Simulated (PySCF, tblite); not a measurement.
Isomers of C3H11NO2Si2, one GFN2-xTB conformer each. Single-point energies are computed at PBE0/pcSseg-1 (PySCF, gas phase, no added dispersion term), electronic only.

```
                  SMILES  GFN2-xTB relative energy (kcal/mol)
   COC[SiH2]N([SiH3])C=O                                 45.5
 CN(C)C(=O)[SiH2]O[SiH3]                                  0.0
   CN([SiH3])C[SiH2]OC=O                                 29.7
   N[Si@@H]1OCC[SiH2]CO1                                  8.5
   CO[SiH2]O/C=C/[SiH2]N                                 20.2
   CC(=O)O[SiH2]CN[SiH3]                                 22.5
CO[Si@@H]([SiH3])NC(C)=O                                 22.2
   C=NC[SiH2][Si@H](O)OC                                 42.8
   COCC(=O)N[SiH2][SiH3]                                 57.9
```

Conformers: `[CH3:1][O:2][CH2:3][SiH2:4][N:5]([SiH3:6])[CH:7]=[O:8]` with C1–O2–C3–Si4 -176°, O2–C3–Si4–N5 -175°, C3–Si4–N5–Si6 5°, Si4–N5–C7–O8 0°; `[CH3:1][N:2]([CH3:3])[C:4](=[O:5])[SiH2:6][O:7][SiH3:8]` with C1–N2–C4–O5 -1°, N2–C4–Si6–O7 -178°, C4–Si6–O7–Si8 -1°; `[CH3:1][N:2]([SiH3:3])[CH2:4][SiH2:5][O:6][CH:7]=[O:8]` with C1–N2–C4–Si5 -65°, N2–C4–Si5–O6 -49°, C4–Si5–O6–C7 88°, Si5–O6–C7–O8 5°; `[NH2:1][Si@@H:2]1[O:3][CH2:4][CH2:5][SiH2:6][CH2:7][O:8]1` with H–N1–Si2–O3 -61° and 165°, N1–Si2–O3–C4 -66°, Si2–O3–C4–C5 -86°, O3–C4–C5–Si6 69°, C4–C5–Si6–C7 -59°; `[CH3:1][O:2][SiH2:3][O:4]/[CH:5]=[CH:6]/[SiH2:7][NH2:8]` with C1–O2–Si3–O4 -173°, O2–Si3–O4–C5 -66°, Si3–O4–C5–C6 4°, C5–C6–Si7–N8 5°, C6–Si7–N8–H -67° and 70°; `[CH3:1][C:2](=[O:3])[O:4][SiH2:5][CH2:6][NH:7][SiH3:8]` with C1–C2–O4–Si5 180°, C2–O4–Si5–C6 179°, O4–Si5–C6–N7 180°, Si5–C6–N7–Si8 -88°; `[CH3:1][O:2][Si@@H:3]([SiH3:4])[NH:5][C:6]([CH3:7])=[O:8]` with C1–O2–Si3–Si4 72°, O2–Si3–N5–C6 -148°, Si3–N5–C6–C7 -178°; `[CH2:1]=[N:2][CH2:3][SiH2:4][Si@H:5]([OH:6])[O:7][CH3:8]` with C1–N2–C3–Si4 -109°, N2–C3–Si4–Si5 -37°, C3–Si4–Si5–O6 -12°, Si4–Si5–O6–H 36°, Si4–Si5–O7–C8 172°; `[CH3:1][O:2][CH2:3][C:4](=[O:5])[NH:6][SiH2:7][SiH3:8]` with C1–O2–C3–C4 -78°, O2–C3–C4–O5 155°, C3–C4–N6–Si7 -179°, C4–N6–Si7–Si8 1°.

Question: What does PBE0/pcSseg-1 give for the same structures?

Answer: 
```
                  SMILES  PBE0/pcSseg-1 E (Eh)  PBE0/pcSseg-1 (kcal/mol)  GFN2-xTB (kcal/mol)  point group
   N[Si@@H]1OCC[SiH2]CO1            -904.55657                       0.0                  8.5           C1
 CN(C)C(=O)[SiH2]O[SiH3]            -904.52664                      18.8                  0.0      near Cs
CO[Si@@H]([SiH3])NC(C)=O            -904.52077                      22.5                 22.2           C1
   CC(=O)O[SiH2]CN[SiH3]            -904.51196                      28.0                 22.5           C1
   CO[SiH2]O/C=C/[SiH2]N            -904.51152                      28.3                 20.2           C1
   C=NC[SiH2][Si@H](O)OC            -904.49548                      38.3                 42.8           C1
   CN([SiH3])C[SiH2]OC=O            -904.48849                      42.7                 29.7           C1
   COC[SiH2]N([SiH3])C=O            -904.47175                      53.2                 45.5            –
   COCC(=O)N[SiH2][SiH3]            -904.46916                      54.8                 57.9           C1
```

GFN2-xTB puts CN(C)C(=O)[SiH2]O[SiH3] lowest instead; measured from each level's own lowest isomer, the values differ by up to 18.8 kcal/mol (CN(C)C(=O)[SiH2]O[SiH3]: 0.0 against 18.8). As drawn, the lowest has an Si–O bond and an Si–C bond, which the highest lacks; the highest has a C=O bond, a C(=O)–N unit and an Si–Si bond, which the lowest lacks. Neighbours under 2.5 kcal/mol apart (CC(=O)O[SiH2]CN[SiH3] and CO[SiH2]O/C=C/[SiH2]N; COC[SiH2]N([SiH3])C=O and COCC(=O)N[SiH2][SiH3]) can change places with a better method, another conformer or zero-point energy.

Question: Which frontier levels, dipoles and rotational constants go with these structures?

Answer: 
```tsv
SMILES	HOMO (eV, PBE0/pcSseg-1)	LUMO (eV)	dipole (D)	A, B, C (MHz)
N[Si@@H]1OCC[SiH2]CO1	-7.39	0.99	0.50	2134, 1231, 909.4
CN(C)C(=O)[SiH2]O[SiH3]	-7.19	-0.11	4.75	2836, 848.1, 669.2
CO[Si@@H]([SiH3])NC(C)=O	-7.23	0.12	3.52	2057, 972.7, 703.3
CC(=O)O[SiH2]CN[SiH3]	-6.64	0.10	1.87	4650, 488.4, 471.2
CO[SiH2]O/C=C/[SiH2]N	-7.00	0.20	1.97	3378, 516.8, 468.6
C=NC[SiH2][Si@H](O)OC	-7.46	-0.67	1.78	2786, 789.8, 671.9
CN([SiH3])C[SiH2]OC=O	-6.25	-0.13	1.74	1770, 1097, 934.8
COC[SiH2]N([SiH3])C=O	-7.53	0.05	4.35	2243, 762.7, 581.5
COCC(=O)N[SiH2][SiH3]	-7.36	-0.07	3.03	2863, 745.1, 653.1
```

Question: What happens when harmonic zero-point energies from GFN2-xTB frequencies are added?

Answer: 
```csv
SMILES,ZPE (kcal/mol),electronic (kcal/mol),with ZPE (kcal/mol)
N[Si@@H]1OCC[SiH2]CO1,89.0,0.0,0.0
CN(C)C(=O)[SiH2]O[SiH3],85.0,18.8,14.7
CO[Si@@H]([SiH3])NC(C)=O,86.0,22.5,19.4
CC(=O)O[SiH2]CN[SiH3],84.2,28.0,23.2
CO[SiH2]O/C=C/[SiH2]N,85.3,28.3,24.5
C=NC[SiH2][Si@H](O)OC,86.2,38.3,35.5
CN([SiH3])C[SiH2]OC=O,84.5,42.7,38.2
COC[SiH2]N([SiH3])C=O,84.1,53.2,48.3
COCC(=O)N[SiH2][SiH3],84.8,54.8,50.6
```

The zero-point energies span 4.9 kcal/mol. The order is unchanged.

Wall-clock times with 19 atoms in the input: PBE0/pcSseg-1 NMR shielding in PySCF (9 runs), 55 s to 1.8 min each. They ran on one thread of various Arm Neoverse and Intel Xeon processors. Each time covers all that its run computed. The hosts were shared with other jobs, which can slow a run.
